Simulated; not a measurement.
Consider the substitution at a C–C bond: `CCCCCCCC#N` + H–F → `CCCCF` + `CCCC#N`.

Isolated molecules relaxed with PBE0-D4/def2-TZVP; ΔE leaves out vibrations. CBS: MP2 limit from def2 TZ/QZ plus the TZ coupled-cluster correction, frozen cores. This one scheme is used for every species. DFT in def2-TZVPP. B3LYP here is the variant with VWN-RPA as its local correlation; programs differ in this. Each species was taken in one conformer, which may not be the lowest.

| level | ΔE (kJ/mol) | difference from CCSD(T)/CBS |
| --- | --- | --- |
| BLYP-D4 | 20.6 | -21.7 |
| r2SCAN-D4 | 24.8 | -17.5 |
| B3LYP-D4 | 23.5 | -18.8 |
| BHLYP-D4 | 24.1 | -18.2 |
| ωB97X-V | 25.5 | -16.8 |
| PBE | 20.2 | -22.1 |
| BLYP | 5.1 | -37.2 |
| r2SCANh | 23.8 | -18.5 |
| HF/def2-TZVPP | 7.4 | -34.9 |
| CCSD(T)/def2-TZVPP | 38.1 | -4.2 |
| CCSD(T)/CBS | 42.3 | 0 |

Largest T1 diagnostic among the species: 0.011.

In def2-TZVPP, CCSD(T) changes the Hartree–Fock value by +30.7 kJ/mol (the triples alone add +3.1 kJ/mol) and MP2 changes it by +41.0 kJ/mol. Leaving LDA and LC-ωPBE aside and taking each functional with its dispersion term where it has one, the values, not all of them listed here, spread over 16.4 kJ/mol, from BLYP-D4 to PBE-QIDH. LDA lies +13.2 kJ/mol from PBE without D4.

CCSD(T)/CBS has its own doubt, a few kJ/mol and more with outer-core shells, so smaller differences from it don't rank the levels.

Wall times of runs on species here (2 to 24 atoms): BLYP-D4/def2-TZVPP single point (4 runs), 0.15 to 24 s each on 2 to 5 threads, plus one NVIDIA H100 GPU for one of the runs; PBE0-D4/def2-TZVP vibrational analysis (3 runs), 1.2 s to 3.5 min each on 2 to 4 threads. They ran on AMD EPYC 7R13 or Arm Neoverse V1 (where recorded). Some hosts and some GPUs were shared, so the times are rough. The program was a development build.
